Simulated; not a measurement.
Charge is removed step by step from the 5d down level of the radium ion Ra2+, starting from [Xe] 4f14 5d(up 5, down 5) 6s2 6p6. Calculated with a radial shooting solver on a logarithmic mesh with Libxc functionals: scalar-relativistic Kohn-Sham, r2SCAN, spin-polarised, spherical densities, finite nucleus; meta-GGA in the generalised Kohn-Sham scheme; Fermi nuclear charge, rms radius 5.7211 fm.

| removed (e) | E - E(0) (eV) | eigenvalue (eV) | E minus straight line (eV) |
|---|---|---|---|
| 0 | 0.000 | -82.943 | 0.000 |
| 0.125 | 10.488 | -84.983 | -0.908 |
| 0.25 | 21.233 | -87.039 | -1.561 |
| 0.375 | 32.235 | -89.110 | -1.955 |
| 0.5 | 43.496 | -91.195 | -2.090 |
| 0.625 | 55.019 | -93.295 | -1.964 |
| 0.75 | 66.805 | -95.408 | -1.575 |
| 0.875 | 78.856 | -97.534 | -0.921 |
| 1 | 91.173 | -99.674 | 0.000 |

Removing the whole electron costs 91.173 eV by Delta-SCF, against 82.943 eV from minus the eigenvalue at the starting occupation. Slater's transition state (half an electron removed) gives 91.195 eV. Integrating minus the eigenvalue over the occupation (Janak's theorem) gives 91.233 eV. In this scalar-relativistic scheme the density is built from large components alone, so the theorem holds only approximately. The mean slope of the eigenvalue, de/dn, is 16.7 eV per electron.

Timing: 9 timed runs behind this took 0.31 to 0.36 s of wall time each (median 0.35 s), on one thread (processor not recorded).
